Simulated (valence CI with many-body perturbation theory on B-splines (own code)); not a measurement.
## Mc XXXV: electric-dipole lines

Computed by configuration interaction combined with many-body perturbation theory (CI+MBPT): three valence electrons over a frozen Dirac-Fock core [Xe] 4f14 5d10, radial functions for each j: 8 s, 8 p, 9 d, 9 f, 6 g, 3 h, 2 i, with the one-electron correlation potential Σ1 (screened to all orders), the two-electron term Σ2, the three-electron term Σ3, Breit, model QED; selected single and double excitations, second order for the rest, scaled by the run's own slope (own B-spline code, finite nucleus).

No measured spectrum was set against this ion. As an estimate, large intervals hold to a few tenths of a per cent, small ones and those within an open d or f shell to about a per cent. The start configuration was taken from a lighter ion of the sequence.

Lines 151 to 183 of 183 in falling wavelength, among levels below 50.079 eV, chosen from the strongest by gf and those to the six lowest levels. Wavelengths and rates use the calculated energies. Electric multipoles are in the length gauge, E1 and E2 with the static RPA response of the core. Weak lines are less certain than strong ones. Lines between different terms over intervals too small for the method are left out, as are lines whose strength nearly cancels. The highest levels of a list are the least certain.

Levels are named by their leading jj configuration (3d3/2^4 stands for four electrons in 3d with j = 3/2), which in mixed levels can hold well under half, so a name can repeat and another be missing. Letters in brackets count levels of one name in rising energy.

| λ vac (nm) | Upper | Lower | A (s⁻¹) | log gf | Branch % |
| --- | --- | --- | --- | --- | --- |
| 39.73 | (5f5/2 5f7/2 6s) J=7/2 [b] | (5f5/2^3) J=5/2 | 1.07e+05 | -4.69 | 5.6 |
| 39.10 | (5f7/2^2 6s) J=13/2 | (5f5/2^2 5f7/2) J=15/2 | 4.95e+04 | -4.80 | 4.2 |
| 38.67 | (5f7/2^2 6s) J=9/2 | (5f5/2^2 5f7/2) J=7/2 [b] | 3.77e+04 | -5.07 | 3.7 |
| 38.15 | (5f7/2^2 6s) J=7/2 | (5f5/2^2 5f7/2) J=5/2 [b] | 1.03e+05 | -4.75 | 4.3 |
| 37.57 | (5f5/2 5f7/2 6s) J=5/2 [a] | (5f5/2^3) J=3/2 | 3.15e+05 | -4.40 | 29.7 |
| 37.36 | (5f5/2 5f7/2 6s) J=3/2 [a] | (5f5/2^3) J=5/2 | 5.23e+05 | -4.36 | 40.4 |
| 37.35 | (5f5/2 5f7/2 6s) J=5/2 [b] | (5f5/2^3) J=5/2 | 1.11e+05 | -4.86 | 6.8 |
| 37.01 | (5f7/2^2 6s) J=13/2 | (5f5/2^2 5f7/2) J=13/2 | 3.95e+05 | -3.94 | 33.6 |
| 36.91 | (5f7/2^2 6s) J=9/2 | (5f5/2^2 5f7/2) J=7/2 [a] | 8.32e+04 | -4.77 | 8.3 |
| 35.77 | (5f5/2 5f7/2 6s) J=11/2 [a] | (5f5/2^3) J=9/2 | 1.98e+04 | -5.34 | 8.1 |
| 35.61 | (5f5/2 5f7/2 6s) J=3/2 [b] | (5f5/2^3) J=5/2 | 7.05e+05 | -4.27 | 16.2 |
| 35.43 | (5f5/2 5f7/2 6s) J=9/2 [a] | (5f5/2^3) J=9/2 | 7.03e+03 | -5.88 | 2.2 |
| 35.38 | (5f7/2^2 6s) J=7/2 | (5f5/2^2 5f7/2) J=7/2 [a] | 2.95e+05 | -4.35 | 12.4 |
| 35.29 | (5f7/2^2 6s) J=11/2 | (5f5/2^2 5f7/2) J=13/2 | 1.10e+06 | -3.61 | 39.4 |
| 35.28 | (5f7/2^2 6s) J=9/2 | (5f5/2^2 5f7/2) J=9/2 [a] | 2.86e+05 | -4.27 | 28.5 |
| 35.06 | (5f7/2^2 6s) J=7/2 | (5f5/2^2 5f7/2) J=5/2 [a] | 4.53e+04 | -5.18 | 1.9 |
| 35.04 | (5f5/2 5f7/2 6s) J=7/2 [a] | (5f5/2^3) J=9/2 | 2.40e+05 | -4.45 | 38.9 |
| 34.85 | (5f5/2 5f7/2 6s) J=3/2 [a] | (5f5/2^3) J=3/2 | 3.87e+04 | -5.55 | 3.0 |
| 34.85 | (5f5/2 5f7/2 6s) J=5/2 [b] | (5f5/2^3) J=3/2 | 2.20e+03 | -6.62 | 0.1 |
| 34.02 | (5f5/2 5f7/2 6s) J=9/2 [b] | (5f5/2^3) J=9/2 | 7.39e+05 | -3.89 | 61.1 |
| 33.96 | (5f7/2^2 6s) J=11/2 | (5f5/2^2 5f7/2) J=9/2 [a] | 1.06e+04 | -5.66 | 0.4 |
| 33.88 | (5f7/2^2 6s) J=7/2 | (5f5/2^2 5f7/2) J=9/2 [a] | 8.86e+05 | -3.91 | 37.2 |
| 33.67 | (5f7/2^2 6s) J=13/2 | (5f5/2^2 5f7/2) J=11/2 [a] | 2.33e+03 | -6.26 | 0.2 |
| 33.44 | (5f7/2^2 6s) J=9/2 | (5f5/2^2 5f7/2) J=11/2 [a] | 2.17e+04 | -5.44 | 2.2 |
| 33.41 | (5f5/2 5f7/2 6s) J=7/2 [b] | (5f5/2^3) J=9/2 | 1.02e+06 | -3.86 | 53.8 |
| 33.33 | (5f5/2 5f7/2 6s) J=3/2 [b] | (5f5/2^3) J=3/2 | 1.32e+06 | -4.06 | 30.4 |
| 32.30 | (5f5/2 5f7/2 6s) J=1/2 | (5f5/2^3) J=3/2 | 9.11e+05 | -4.55 | 19.9 |
| 32.25 | (5f7/2^2 6s) J=11/2 | (5f5/2^2 5f7/2) J=11/2 [a] | 2.12e+05 | -4.40 | 7.6 |
| 31.25 | (5f5/2 5f7/2 6s) J=11/2 [b] | (5f5/2^3) J=9/2 | 8.82e+04 | -4.81 | 7.1 |
| 29.29 | (5f7/2^2 6s) J=7/2 | (5f5/2^3) J=5/2 | 6.20e+02 | -7.20 | 0.0 |
| 26.50 | (5f7/2^2 6s) J=9/2 | (5f5/2^3) J=9/2 | 2.22e+04 | -5.63 | 2.2 |
| 25.75 | (5f7/2^2 6s) J=11/2 | (5f5/2^3) J=9/2 | 2.19e+03 | -6.58 | 0.1 |
| 25.70 | (5f7/2^2 6s) J=7/2 | (5f5/2^3) J=9/2 | 1.12e+03 | -7.05 | 0.0 |

Cost: the calculation behind this needed 2.9 min of wall time on one thread of Intel Xeon at 2.3 GHz. The host was shared with other jobs.
